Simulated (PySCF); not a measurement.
sodium atom (Na), doublet.

Here is a job for PySCF.
```python
from pyscf import gto, scf, dft

mol = gto.M(
    atom='''
Na    0.00000000    0.00000000    0.00000000
''',
    basis='6-311g**',
    spin=1,
    verbose=4,
)

mf = dft.UKS(mol)
mf.xc = 'blyp'
mf = mf.density_fit(auxbasis='def2-universal-jkfit')
mf.kernel()
```

**Question.** What is the computed total energy (DF-BLYP/6-311G**)?

**Answer.** -162.2747 Eh

**Question.** Predict the number of basis functions from DF-BLYP/6-311G**.

**Answer.** 26

These values belong to the state on which the SCF converged, which isn't shown to be the lowest.
